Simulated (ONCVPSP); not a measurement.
Transferability test, ONCV potential for beryllium

```
Element                 : beryllium
Generator               : ONCVPSP 4.0.1
Type                    : optimised norm-conserving Vanderbilt (ONCV)
Functional              : PBEsol
Relativity              : scalar-relativistic
Frozen core             : [He]
Valence charge          : 2
Reference configuration : 2s2
Partial waves           : 2s: rc 2.10 bohr, ncon 4, nbas 7, qcut 3.4 1/bohr, 1 projector; p scattering state at 0.32 Ha: rc 1.75 bohr, ncon 3, nbas 7, qcut 4.7 1/bohr, 1 projector; d scattering state at 0.4 Ha: rc 1.80 bohr, ncon 3, nbas 7, qcut 5.3 1/bohr, 2 projectors, debl 3.5 Ha
Local potential         : polynomial inside 1.45 bohr (lpopt 2, dvloc0 0 Ha)
Core correction         : Teter function, fcfact 3.25, rcfact 1.65
```

In the p channel the program set the typed energies aside and used 0.050 Ha.

Energies are relative to the spin-unpolarised reference configuration 2s2; without spin polarisation the order of configurations can differ from experiment.

```json
{"valence configuration": "2s1", "charge": "+1", "ΔE all-electron (eV)": "9.458", "error AE − PS (meV)": "-1.2"}
{"valence configuration": "2s1.5", "charge": "+0.5", "ΔE all-electron (eV)": "3.721", "error AE − PS (meV)": "+0.2"}
{"valence configuration": "2s1 2p1", "charge": "0", "ΔE all-electron (eV)": "3.594", "error AE − PS (meV)": "-0.4"}
{"valence configuration": "2s0 2p2", "charge": "0", "ΔE all-electron (eV)": "7.212", "error AE − PS (meV)": "+0.1"}
```

Levels in the configuration 2s1.5:

```csv
level,all-electron (eV),pseudo (eV)
2s,-9.406,-9.406
```

Cost: the ONCVPSP run behind this took 2 s (wall time) on one thread (processor not recorded).
